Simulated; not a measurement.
Input (RI-MP2/def2-TZVPPD):
A basis named .json is the Basis Set Exchange file of that set.

Input:
```yaml
crystal:
  periodic: [false, false, false]
  atoms:
    - {symbol: Na, position_ang: [-0.00000000, -0.00000000, -2.00393820]}
    - {symbol: Na, position_ang: [0.00000000, 0.00000000, 2.00393820]}
basis:
  gaussian:
    orbitals: def2-TZVPPD.json
    fitting: {mean_field: def2-universal-jkfit, correlation: def2-TZVPPD-RIFIT.json}
magnetization: {spin_polarized: false}
correlation: {method: mp2, electrons: outside_noble_gas}
```

End of the output:

```
integrals: 0.01 GiB planned
224 factors; integrals over basis functions are off by at most 3.8e-1 eV
216 factors; integrals over basis functions are off by at most 1.1e0 eV
mean field: 0.08 GiB planned
mean field evaluation 1: about -8808.1663 eV, gradient 2.3e0 eV
mean field evaluation 2: about -8808.1908 eV, gradient 5.9e-1 eV
mean field evaluation 4: about -8808.1946 eV, gradient 6.7e-4 eV
mean field -8808.19459899 eV, -323.6951811043 hartree, gradient 7.9e-7 eV, S^2 0.000000; 0 other end points of the search recorded, 0 dependent functions left out; unrestricted orbitals would lower it
mean field evaluation 8: about -8808.4810 eV, gradient 1.1e0 eV
10 core orbitals not correlated
reference -8808.19459899 eV, -323.6951811043 hartree; 1, 1 occupied and 59, 59 virtual orbitals, 216 factors
second order -0.47852339 eV of doubles, -0.00000000 eV of singles
Total energy: -8808.67312238 eV, -323.7127665145 hartree
```

This state (charge 0, singlet) is run at the B3LYP-D3(BJ)/def2-TZVP geometry of the species with charge 1 and multiplicity 2.
